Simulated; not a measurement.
Reactions of C2H8BNSi, SMILES `C=NBC[SiH3]`.

Gas-phase electronic energies from the program, PBE0-D4/def2-TZVP geometries. CBS: MP2 limit from def2 TZ/QZ plus the TZ coupled-cluster correction, frozen cores. This one scheme is used for every species, atoms too. Functionals use def2-TZVPP. No spin–orbit coupling; open shells (•) take unrestricted orbitals. Spin–orbit coupling would lower the free atoms: a little for B, C, Si. Bonds to Ga are less sure, by a few kJ/mol each and by 10 to 20 or more in all where they break to atoms, as the def2 sets lack core-valence functions. Scalar relativity is left out up to krypton. Each species was taken in one conformer, which may not be the lowest.

```json
{"reaction": "`C=NBC[SiH3]` + CH₄ → `C=NBC` + `C[SiH3]`", "HF/CBS(def2) (kcal/mol)": "1.6", "B2PLYP (kcal/mol)": "2.5", "PBE-D4 (kcal/mol)": "3.1"}
{"reaction": "`C=NBC[SiH3]` → B• + 2 C• + 8 H• + N• + Si•", "HF/CBS(def2) (kcal/mol)": "861.4", "B2PLYP (kcal/mol)": "1146.2", "PBE-D4 (kcal/mol)": "1176.3"}
{"reaction": "`C=NBC[SiH3]` + H₂S → `[SiH3]CBS` + `C=N`", "HF/CBS(def2) (kcal/mol)": "2.4", "B2PLYP (kcal/mol)": "4.0", "PBE-D4 (kcal/mol)": "4.9"}
{"reaction": "`C=NBC[SiH3]` → `C=NBC` + `[SiH2]`", "HF/CBS(def2) (kcal/mol)": "52.7", "B2PLYP (kcal/mol)": "56.1", "PBE-D4 (kcal/mol)": "58.4"}
{"reaction": "`C=NBC[SiH3]` + H₂O → `OBC[SiH3]` + `C=N`", "HF/CBS(def2) (kcal/mol)": "-13.4", "B2PLYP (kcal/mol)": "-8.6", "PBE-D4 (kcal/mol)": "-4.7"}
{"reaction": "`C=NBC[SiH3]` + `[OH][Ga]([OH])[Cl]` → `[OH][Ga]([Cl])[O][SiH3]` + `C=NBC`", "HF/CBS(def2) (kcal/mol)": "-28.4", "B2PLYP (kcal/mol)": "-23.2", "PBE-D4 (kcal/mol)": "-18.6"}
{"reaction": "`C=NBC[SiH3]` + H–F → `FBC[SiH3]` + `C=N`", "HF/CBS(def2) (kcal/mol)": "-17.3", "B2PLYP (kcal/mol)": "-10.5", "PBE-D4 (kcal/mol)": "-5.7"}
{"reaction": "`C=NBC[SiH3]` + H₂ → `BN=C` + `C[SiH3]`", "HF/CBS(def2) (kcal/mol)": "-9.0", "B2PLYP (kcal/mol)": "-5.1", "PBE-D4 (kcal/mol)": "-2.7"}
{"reaction": "`C=NBC[SiH3]` + `C=C(F)S` → `[SiH3]CBS` + `C=NC(=C)F`", "HF/CBS(def2) (kcal/mol)": "-7.4", "B2PLYP (kcal/mol)": "-5.0", "PBE-D4 (kcal/mol)": "-4.2"}
{"reaction": "`C=NBC[SiH3]` → `C=C([SiH3])BN`", "HF/CBS(def2) (kcal/mol)": "-13.6", "B2PLYP (kcal/mol)": "-11.3", "PBE-D4 (kcal/mol)": "-8.9"}
```

Q: Give the CCSD(T)/CBS values in the same order. (Best estimate.)

A: The calculation gave: 3.3, 1150.7, 2.2, 57.8, -8.2, -22.0, -9.5, -3.0, -6.2, -13.5 kcal/mol.

Largest T1 diagnostic: 0.016, for `BN=C`.

Wall-clock times of runs on species here (2 to 13 atoms): PBE-D4/def2-TZVPP single point (19 runs), 0.1 to 4.6 s each on 2 to 4 threads; PBE0-D4/def2-TZVPP single point (19 runs), 0.05 to 6.5 s each on 2 to 4 threads; CCSD(T)/def2-TZVPP single point (19 runs), 0.1 s to 7.6 min each on 2 to 4 threads, plus one NVIDIA H100 GPU for one of the runs; PBE0-D4/def2-TZVP relaxation (19 runs), 0.15 s to 2.3 min each on 2 to 4 threads, plus one NVIDIA H100 GPU for one of the runs; PBE0-D4/def2-TZVP vibrational analysis (18 runs), 0.15 s to 3.5 min each on 2 to 4 threads. They ran on various AMD EPYC, Arm Neoverse and Intel Xeon processors (where recorded). Some hosts and some GPUs were shared, so the times are rough. The program was a development build.
